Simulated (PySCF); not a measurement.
This quartet is an excited state, 0.78 eV above the relaxed sextet at the level B3LYP-D3(BJ)/def2-TZVP // TPSS-D3(BJ)/def2-SVP (PySCF).

## [Fe(F)3] (charge 0, multiplicity 4)

Calculation: TPSSh-D3(BJ)/def2-TZVP // TPSS-D3(BJ)/def2-SVP run with PySCF.

| Quantity | Value |
|---|---|
| highest occupied spin orbital | -8.14 eV |
| dipole moment | 1.31 D |
| charge on the central atom (Mulliken) | 1.26 e |
| charge on the central atom (meta-Löwdin) | 1.52 e |
| spin population on the central atom (Mulliken) | 2.73 |
| total energy | -42544.03 eV |
| cost | around 9 core-minutes (rough) |

```xyz
4

Fe     0.0235    -0.2490     0.2702
F      1.7330    -0.2468     0.1598
F     -0.5169     0.6689    -1.0536
F     -1.3882    -0.7480     1.1032
```
Charge 0, spin multiplicity 4.
